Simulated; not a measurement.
Results of a calculation; reference values are marked as such.
Question: The mean radii <r> (bohr) of the occupied orbitals of an atom or ion are listed with their occupations. Level of theory: Dirac Kohn-Sham, PBE, spin-unpolarised, spherical densities, point nucleus (a radial shooting solver on a logarithmic mesh with Libxc functionals).

orbital  occ.      <r>
1s1/2       2  0.01216
2s1/2       2  0.05020
2p1/2       2  0.04023
2p3/2       4  0.05148
3s1/2       2   0.1313
3p1/2       2   0.1228
3p3/2       4   0.1430
3d3/2       4   0.1227
3d5/2       6   0.1285
4s1/2       2   0.2835
4p1/2       2   0.2808
4p3/2       4   0.3193
4d3/2       4   0.3133
4d5/2       6   0.3243
4f5/2       6   0.3076
4f7/2       8   0.3129
5s1/2       2   0.5780
5p1/2       2   0.5964
5p3/2       4   0.6776
5d3/2       4   0.7429
5d5/2       6   0.7709
6s1/2       2    1.279
6p1/2       2    1.432
6p3/2       4    1.721
5f5/2       6    1.143
7s1/2       2    3.894
5f7/2       5    1.197

Name the element and its charge. Open shells, if any, fill j = l - 1/2 first.

Answer: Z = 99, einsteinium, charge 0: Es in [Rn] 5f11 7s2. The 1s radius gives Z: for a bare nucleus <r> = (2 gamma + 1)/(2Z) with gamma = sqrt(1 - (Z/c)^2), 0.01203 bohr for Z = 99, and screening makes it slightly larger (0.01216 here). The occupations add up to 99, and the charge is Z minus that.

Time and hardware: the calculation behind this took 0.24 s of wall time on one thread of Intel Xeon Platinum 8488C. The host was shared, so the time is rough.
